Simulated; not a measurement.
Reaction (substitution at a C–Sn bond): `N[CH](F)[SnH3]` + `OCS` → `NC(F)OCS` + `[SnH4]`

Program: an electronic-structure code. Geometries: PBE0-D4/def2-TZVP. ΔE: electronic, gas phase. CBS: MP2 limit from def2 TZ/QZ plus the TZ coupled-cluster correction, frozen cores. Functionals use def2-TZVPP. B3LYP here is the variant with VWN-RPA as its local correlation; programs differ in this. Elements past krypton have def2 core potentials. For Sn outer-core shells are correlated without core-valence functions, which leaves a few kJ/mol of doubt a bond. Each species was taken in one conformer, which may not be the lowest.

`N[CH](F)[SnH3]`:

Z-matrix (Å, degrees):
```
C
F 1 1.418
Sn 1 2.176 2 107.8
N 1 1.402 2 113.0 3 123.0
H 1 1.092 2 105.1 3 -117.9
H 3 1.709 1 106.8 2 83.1
H 3 1.704 1 110.3 2 -36.8
H 3 1.706 1 109.6 2 -158.0
H 4 1.013 1 113.5 2 62.3
H 4 1.010 1 113.8 2 -64.3
```

`OCS`:

Z-matrix (Å, degrees):
```
C
S 1 1.793
O 1 1.405 2 110.6
H 1 1.095 2 109.2 3 123.4
H 1 1.097 2 104.5 3 -120.8
H 2 1.343 1 96.4 3 -70.0
H 3 0.962 1 108.1 2 177.5
```

`NC(F)OCS`:

Z-matrix (Å, degrees):
```
C
F 1 1.414
O 1 1.369 2 108.2
N 1 1.398 2 112.4 3 119.5
H 1 1.098 2 103.9 3 -120.0
C 3 1.412 1 113.8 2 -64.1
H 4 1.012 1 110.9 2 -66.9
H 4 1.010 1 111.5 2 56.4
S 6 1.788 3 110.8 1 -173.6
H 6 1.091 3 110.7 1 63.7
H 6 1.097 3 110.3 1 -56.8
H 9 1.342 6 96.5 3 -75.7
```

`[SnH4]`:

Cartesian coordinates in Å:
```
Sn 0.000 0.000 0.000
H -1.197 0.004 -1.212
H 1.295 0.998 -0.478
H 0.565 -1.590 0.234
H -0.663 0.587 1.455
```

| level | ΔE (kcal/mol) | difference from CCSD(T)/CBS |
| --- | --- | --- |
| PBE-D4 | -3.1 | -0.5 |
| r2SCAN-D4 | -5.5 | -2.9 |
| PBE0-D4 | -4.6 | -2.0 |
| B3LYP-D4 | -4.0 | -1.4 |
| ωB97X-V | -5.9 | -3.3 |
| ωB97M-V | -5.3 | -2.7 |
| B3LYP | -4.2 | -1.6 |
| HF/def2-TZVPP | -9.3 | -6.7 |
| MP2/def2-TZVPP | -3.8 | -1.2 |
| SCS-MP2/def2-TZVPP | -4.4 | -1.8 |
| CCSD/def2-TZVPP | -5.4 | -2.8 |
| HF/def2-QZVPP | -9.0 | -6.4 |
| SCS-MP2/def2-QZVPP | -2.9 | -0.3 |
| HF/CBS(def2) | -9.0 | -6.4 |
| MP2/CBS(def2) | -1.2 | 1.4 |
| CCSD/CBS(def2) | -2.9 | -0.3 |
| CCSD(T)/CBS | -2.6 | 0 |

Largest T1 diagnostic among the species: 0.013.

From PBE to PBE0 (25 % exact exchange), in def2-TZVPP and without D4, ΔE moves by −1.5 kcal/mol. In def2-TZVPP, CCSD(T) changes the Hartree–Fock value by +4.1 kcal/mol (the triples alone add +0.2 kcal/mol) and MP2 changes it by +5.5 kcal/mol.

CCSD(T)/CBS has its own doubt, a few kJ/mol and more with outer-core shells, so smaller differences from it don't rank the levels.

Wall-clock times of runs on species here (5 to 12 atoms): PBE-D4/def2-TZVPP single point (4 runs), 0.71 to 2.8 s each; B3LYP-D4/def2-TZVPP single point (4 runs), 0.8 to 6 s each; r2SCAN-D4/def2-TZVPP single point (4 runs), 1.1 to 5.5 s each; wB97M-V/def2-TZVPP single point (4 runs), 3.3 to 13 s each; PBE0-D4/def2-TZVP relaxation (4 runs), 2.6 to 37 s each; CCSD(T)/def2-TZVPP single point (4 runs), 4.3 s to 5.9 min each. They ran on 2 to 4 threads of various AMD EPYC, Arm Neoverse and Intel Xeon processors. The hosts were shared, and the program was a development build.
